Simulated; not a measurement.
Molecule: C$_{2}$H$_{2}$Cl$_{2}$ (charge 0, singlet). 
Structure (B3LYP-D3(BJ)/def2-TZVP minimum search):
```xyz
6

Cl     1.6740     0.3460    -0.0608
C      0.6009    -0.9985    -0.0230
C     -0.7203    -0.9160     0.0254
Cl    -1.6180     0.5515     0.0597
H      1.0911    -1.9607    -0.0419
H     -1.3262    -1.8099     0.0466
```

Basis-set convergence of Hartree-Fock and MP2 correlation energies (hartree) with the program. Valence correlation only, unless marked. No spin-orbit coupling. No relativistic terms.

| basis | functions | E(HF) | E(corr, MP2) |
|---|---|---|---|
| aug-cc-pV(D+d)Z | 128 | -995.89114 | -0.57522 |
| aug-cc-pV(T+d)Z | 248 | ? | ? |

Q: What belongs in the gaps?

A: 
- aug-cc-pV(T+d)Z, E(HF): -995.93750
- aug-cc-pV(T+d)Z, E(corr, MP2): -0.71357
